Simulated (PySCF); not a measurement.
## Finite-field polarisability of At²⁺ (astatine, charge +2)

[Xe] 4f14 5d10 6s2 6p3, high-spin 4S determinant. All numbers are calculated (PySCF 2.14, scalar relativity through the core potential, in def2-SVPD with the def2 core potential (60 electrons) (5s5p3d, 35 functions)). Frozen: 5s2 5p6 5d10. Energy changes in a uniform field (μhartree):

```csv
axis,F (au),HF,MP2,CCSD,CCSD(T)
x,0.0036,-101.769,-101.166,-100.975,-101.004
x,0.0072,-407.130,-404.721,-403.954,-404.070
```

Question: Derive α along x at CCSD(T) from the two fields.

Answer: With ΔE = −αF²/2 − γF⁴/24, α = −(16 ΔE(F) − ΔE(2F))/(6F²) = 15.59 bohr³.

Question: And the mean polarisability at each level?

Answer: HF 15.70, MP2 15.61, CCSD 15.58, CCSD(T) 15.59 bohr³.

Spin-orbit coupling is strong in this species (close to jj coupling), so the high-spin LS determinant is a model state, not a physical level.

A double-zeta set is small for polarisabilities.
